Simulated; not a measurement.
## Telling isomers of C2H3AlBF apart by their spectra

These gas-phase data were calculated for one isomer of C2H3AlBF at r2SCAN-D4/def2-SVP (harmonic, unscaled wavenumbers; equilibrium rotational constants with average atomic masses):

```
rotational constants            : 13.2, 1.744, 1.701 GHz
all wavenumbers above 1500 cm⁻¹ : 3225, 3199, 1940, 1604
```

Candidates:

(1) `[F][Al]1[BH]C=[CH]1`, a singlet
(2) `BC#[C][AlH][F]`, a singlet
(3) `[F][AlH][C]1=CB1`, a singlet
(4) `[F][AlH][B]1C=C1`, a singlet

Question: Which candidate do the data belong to?

Answer: Candidate (4). No mode falls between 2350 and 2900 cm⁻¹, where the B–H stretch of (1), (2), (3) would stand.

The same quantities for all candidates:

|  | rotational constants (GHz) | wavenumbers above 1500 cm⁻¹ | E above the lowest, r2SCAN-D4/def2-SVP (kcal/mol) |
| --- | --- | --- | --- |
| (1) | 11.13, 2.817, 2.248 | 3144, 3061, 2657 | 4.2 |
| (2) | 19.02, 1.477, 1.387 | 2675, 2582, 2152, 2015 | 6.8 |
| (3) | 12.32, 2.011, 1.979 | 3193, 2738, 1987, 1593 | 0.0 |
| (4) | 13.2, 1.744, 1.701 | 3225, 3199, 1940, 1604 | 6.5 |

Harmonic stretches to hydrogen usually lie a few per cent above observed fundamentals. Each candidate is one conformer. Programs: an electronic-structure code.

Cost: 8 timed runs behind this (inputs of 8 atoms) needed 40 s to 3.5 min of wall time each (median 3.2 min), on one thread of Intel Xeon at 2.5 GHz (Skylake/Cascade Lake). Launch command: `dft run input.yaml --threads 1 --pin off --max-ram 2610MiB --events-out events.jsonl --progress --plain --runs-dir runs`. The hosts were shared with other jobs. The program was a development build.
